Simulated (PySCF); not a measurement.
Ligand series L-Ag-X. Gas-phase values, no solvent. One relaxed conformer stands for each flexible species; it need not be the lowest. Multiplicities are imposed; where one is given, others were not computed.

Calculation: PBE-D3(BJ)/def2-TZVP // r2SCAN-D4/def2-SVP in PySCF. All candidates: neutral, multiplicity 1. 

| Property | Value |
|---|---|
| dipole moment | 8.80 D |
| HOMO | -6.64 eV |
| LUMO | -3.29 eV |

### Question
Which member has these values?
A) [Ag(CO)(CN)]
B) [Ag(CO)(H)]
C) [Ag(C2H4)(CN)]
D) [Ag(NH3)(H)]

### Answer
C, [Ag(C2H4)(CN)]. The others give [Ag(CO)(H)]: 3.40 D, -5.89 eV, -3.37 eV; [Ag(CO)(CN)]: 7.36 D, -7.11 eV, -4.05 eV; [Ag(NH3)(H)]: 6.38 D, -4.92 eV, -1.28 eV
